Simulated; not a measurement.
`C[CH2][Al]([OH])[F]` + `COCS` → `COCSC` + `[CH3][Al]([OH])[F]`  (substitution at a C–C bond)

Computed with an electronic-structure code on PBE0-D4/def2-TZVP structures; ΔE is electronic, products minus reactants. CCSD(T)/CBS adds triple-zeta CCSD(T) − MP2 to the extrapolated MP2 energy (def2 sets, frozen cores). This one scheme is used for every species. DFT in def2-TZVPP. One conformer a species, not always the lowest.

Q: Is it downhill or uphill in electronic energy at CCSD(T)/CBS, and by how much? (Estimate.)

A: The calculation gave: Downhill: ΔE = -17.3 kJ/mol.

Q: What do these levels give: B2PLYP, r2SCAN, PBE0, MP2/def2-TZVPP, SCS-MP2/def2-TZVPP, SCS-MP2/def2-QZVPP? (Best estimate.)

A: Computed: B2PLYP -16.7, r2SCAN -19.0, PBE0 -16.1, MP2/def2-TZVPP -18.0, SCS-MP2/def2-TZVPP -15.9, SCS-MP2/def2-QZVPP -17.4 kJ/mol.

Largest T1 diagnostic among the species: 0.012.

Wall times of runs on species here: PBE0-D4/def2-TZVP vibrational analysis (3 runs), 60 s to 3.2 min each. They ran on 2 to 4 threads of Arm Neoverse V1 or Arm Neoverse V2 (where recorded). Some shared hosts; development build.
